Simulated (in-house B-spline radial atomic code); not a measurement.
RPA and G0W0 on LC-wPBE: the oganesson ion Og³⁺

Configuration [Rn] 5f14 6d10 7s2 7p3, highest spin, mean-field start LC-wPBE. Computed with an all-electron radial atomic-structure program (B-spline basis): all electrons, scalar-relativistic (spin-free one-electron X2C), finite nucleus, each spin shell either full or empty, empty states to l = 9 with an (l + 1/2)⁻⁴ tail; G0W0 by contour deformation at full frequency.

The configuration is carried over from the isoelectronic series.

Without the two-electron picture change, the correlation of inner shells comes somewhat too large for so heavy an element.

Spin-orbit coupling, left out, splits p levels strongly here.

Command:
```bash
python run_gw.py task.json out
```
Settings (radii: box in bohr, nucleus in fm):
```
Z                        118
electrons                115
configuration            [Rn] 5f14 6d10 7s2 7p3
hamiltonian              x2c
method                   lc_wpbe
lmax                     9
rms_radius               6.13519
spin_polarised           True
box_radius               14.14
intervals                67
```

Time taken, with all properties: 19 s on 1 thread of Arm Neoverse V1, with other jobs on the host.

Energies (hartree):

```
                                     term         value
                         mean-field total  -54327.21472
Hartree-Fock functional on these orbitals  -54305.21174
                      direct second order       -12.717
                    second-order exchange        3.0426
                         SOSEX correction        2.9092
```

Question: What is the RPA correlation energy, and what remains with SOSEX?

Answer: RPA gives -11.344 hartree (-2.68 eV per electron); RPA + SOSEX gives -8.4343, and the second-order doubles -9.6742 hartree (no singles). SOSEX takes back 26 % of the RPA value.

Quasi-particle levels (eV):

```tsv
level	occupied	mean field	Σx - vxc	Σc	QP weight	G0W0
7p up	yes	-37.31	-0.37	?	?	?
7s down	yes	-58.05	-0.10	-1.82	0.958	-59.96
6d down	yes	-68.70	-3.18	-0.04	0.942	-71.92
7p down	no	-26.954	2.26	-2.10	0.965	-26.801
```

G0W0 = mean field + (Σx - vxc) + Σc, with Σc (partial-wave tail included) taken at the quasi-particle energy. Only the outer levels were computed. Levels of low weight are left out.

Question: Where does G0W0 put 7p up?

Answer: At -38.49 eV, with Σc = -0.81 eV and a quasi-particle weight of 0.966.
